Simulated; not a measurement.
Calculation: frozen-core CCSD(T)/cc-pVDZ // B3LYP-D3(BJ)/def2-TZVP run with an electronic-structure code.

Input:
```yaml
crystal:
  periodic: [false, false, false]
  atoms:
    - { symbol: O, position_ang: [-1.029192, -0.637452, -0.323021] }
    - { symbol: C, position_ang: [0.000185, -0.000076, -0.005304] }
    - { symbol: O, position_ang: [1.049009, -0.477392, 0.483526] }
    - { symbol: H, position_ang: [-0.020002, 1.114919, -0.174564] }
basis:
  gaussian: { orbitals: cc-pVDZ }
correlation:
  method: ccsd_t
total_charge: 1
magnetization:
  spin_polarized: true
  initial_magnetization: 2
```

Output:

```
Functional definition: HF
429 factors; integrals over basis functions are off by at most 1.1e-3 eV
mean field evaluation 1: about -5104.8581 eV, gradient 2.6e1 eV
mean field evaluation 2: about -5104.9748 eV, gradient 2.6e1 eV
mean field evaluation 4: about -5109.3139 eV, gradient 4.5e0 eV
mean field evaluation 8: about -5109.6935 eV, gradient 2.2e-1 eV
mean field evaluation 16: about -5104.8628 eV, gradient 2.6e1 eV
mean field evaluation 32: about -5109.4748 eV, gradient 2.2e0 eV
mean field evaluation 64: about -5106.9993 eV, gradient 3.4e0 eV
mean field evaluation 96: about -5095.2257 eV, gradient 4.0e-1 eV
mean field evaluation 128: about -5105.9377 eV, gradient 2.2e-3 eV
mean field evaluation 160: about -5101.6715 eV, gradient 3.6e0 eV
mean field -5109.69454886 eV, -187.7778111952 hartree, gradient 5.4e-6 eV, S^2 2.024254; 6 other end points of the search recorded, 0 dependent functions left out
determinant -5109.69454886 eV, -187.7778111952 hartree, with singles and doubles -5121.32821685 eV, -188.2053406083 hartree
determinant -5107.30696759 eV, -187.6900692018 hartree, with singles and doubles -5120.02104246 eV, -188.1573028356 hartree
determinant -5107.22778748 eV, -187.6871593865 hartree, with singles and doubles -5119.83332482 eV, -188.1504043395 hartree
3 core orbitals not correlated
reference -5109.69454886 eV, -187.7778111952 hartree; 9, 7 occupied and 35, 37 virtual orbitals, 429 factors
second order -10.68721678 eV of doubles, -0.00000000 eV of singles
cycle   1  -11.63661610 eV  change   -2.9e-3 eV  update   1.9e-3
cycle   2  -11.63833534 eV  change   -1.7e-3 eV  update   1.3e-3
cycle   3  -11.63825758 eV  change    7.8e-5 eV  update   5.3e-4
cycle   4  -11.63873548 eV  change   -4.8e-4 eV  update   3.0e-4
cycle   5  -11.63946325 eV  change   -7.3e-4 eV  update   7.8e-5
cycle   6  -11.63962769 eV  change   -1.6e-4 eV  update   3.9e-5
cycle   7  -11.63961392 eV  change    1.4e-5 eV  update   1.3e-5
cycle   8  -11.63959769 eV  change    1.6e-5 eV  update   7.0e-6
perturbative correction -0.36078535 eV, -0.0132586171 hartree
Total energy: -5121.69493190 eV, -188.2188171378 hartree
```
